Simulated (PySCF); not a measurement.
Isomers of C2H7FSi2, one GFN2-xTB conformer each. Single-point energies are computed at CAM-B3LYP/def2-SVPD (PySCF, gas phase, no added dispersion term), electronic only.

```
            SMILES  GFN2-xTB relative energy (kcal/mol)
 FC1[SiH2]C[SiH2]1                                 43.3
C=C([SiH3])[SiH2]F                                  0.0
```

Conformers: `[F:1][CH:2]1[SiH2:3][CH2:4][SiH2:5]1` with F1–C2–Si3–C4 127°, C2–Si3–C4–Si5 -7°, Si3–C4–Si5–C2 7°, F1–C2–Si5–C4 -127°; `[CH2:1]=[C:2]([SiH3:3])[SiH2:4][F:5]` with C1–C2–Si4–F5 -152°.

Task: What does CAM-B3LYP/def2-SVPD give for the same structures?

Result: 
```csv
SMILES,CAM-B3LYP/def2-SVPD E (Eh),CAM-B3LYP/def2-SVPD (kcal/mol),GFN2-xTB (kcal/mol),point group
C=C([SiH3])[SiH2]F,-758.90903,0.0,0.0,C1
FC1[SiH2]C[SiH2]1,-758.85394,34.6,43.3,Cs
```

Both levels put the same isomer lowest. As drawn, the lower has an Si–F bond and a C=C bond outside aromatic rings, which the higher lacks; the higher has a four-membered ring, which the lower lacks.

Task: Which frontier levels, dipoles and rotational constants go with these structures?

Result: 
```
            SMILES  HOMO (eV, CAM-B3LYP/def2-SVPD)  LUMO (eV)  dipole (D)     A, B, C (MHz)
C=C([SiH3])[SiH2]F                           -9.60       0.11        2.15  4079, 2184, 1504
 FC1[SiH2]C[SiH2]1                           -8.99       0.43        2.18  3508, 3184, 1839
```

Time and hardware: of two timed runs behind this (TDDFT CAM-B3LYP/def2-SVPD; inputs of 12 atoms), the shorter needed 23 s of wall time and the longer 25 s, on one thread of Arm Neoverse V1. The hosts were shared with other jobs.
